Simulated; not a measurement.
Reactions of CH₉BOSi₂ (`CB(O)[SiH2][SiH3]`).

Gas-phase electronic energies from the program, PBE0-D4/def2-TZVP geometries. CCSD(T)/CBS is the MP2 limit (def2-TZVPP, def2-QZVPP) plus CCSD(T) − MP2 in def2-TZVPP, frozen cores. This one scheme is used for every species. Functionals use def2-TZVPP. Elements past krypton have def2 core potentials. For Br, Ga, I outer-core shells are correlated without core-valence functions, which leaves a few kJ/mol of doubt a bond. Scalar relativity is left out up to krypton. Each species was taken in one conformer, which may not be the lowest.

| reaction | PBE0-D4 (kJ/mol) | ωB97M-V (kJ/mol) |
| --- | --- | --- |
| `CB(O)[SiH2][SiH3]` + `C#CN` → `NC#C[SiH3]` + `CB(O)[SiH3]` | -28 | -38 |
| `CB(O)[SiH2][SiH3]` + `C[O][Ga]([OH])[Br]` → `C[O][Ga]([Br])[O][SiH3]` + `CB(O)[SiH3]` | -71 | -91 |
| `CB(O)[SiH2][SiH3]` + CH₃NH₂ → `CNB(C)O` + `[SiH3][SiH3]` | -120 | -130 |
| `CB(O)[SiH2][SiH3]` + `COB(O)F` → `COB(F)O[SiH3]` + `CB(O)[SiH3]` | -61 | -83 |
| `CB(O)[SiH2][SiH3]` + `ClC1=CB1` → `[SiH3]C1=C(Cl)B1` + `CB(O)[SiH3]` | 0 | -13 |
| `CB(O)[SiH2][SiH3]` + `BO[SiH2]F` → `BB(C)O` + `F[SiH2]O[SiH2][SiH3]` | 60 | 54 |
| `CB(O)[SiH2][SiH3]` + `CI` → `[SiH3]CI` + `CB(O)[SiH3]` | 23 | 9 |
| `CB(O)[SiH2][SiH3]` + `OCS[SiH3]` → `[SiH3]OCS[SiH3]` + `CB(O)[SiH3]` | -55 | -77 |
| `CB(O)[SiH2][SiH3]` + H₂O → `CB(O)O` + `[SiH3][SiH3]` | -131 | -144 |
| `CB(O)[SiH2][SiH3]` + `O[SiH2]F` → `F[SiH2]O[SiH2][SiH3]` + `CBO` | -97 | -113 |

(1) Give the CCSD(T)/CBS values in the same order. (An estimate is asked.)

Largest T1 diagnostic: 0.014, for `CB(O)[SiH2][SiH3]`.

## Answers

(1) The program gave: -36, -89, -127, -81, -11, 52, 10, -74, -136, -112 kJ/mol.

Wall-clock times of runs on species here (3 to 14 atoms): PBE0-D4/def2-TZVPP single point (24 runs), 0.2 to 11 s each on 2 to 4 threads, plus one NVIDIA H100 GPU for one of the runs; PBE0-D4/def2-TZVP vibrational analysis (20 runs), 0.8 s to 9.2 min each on 2 to 4 threads, plus one NVIDIA H100 GPU for one of the runs. They ran on various Arm Neoverse and Intel Xeon processors (where recorded). Some hosts and some GPUs were shared with other jobs. The program was a development build.
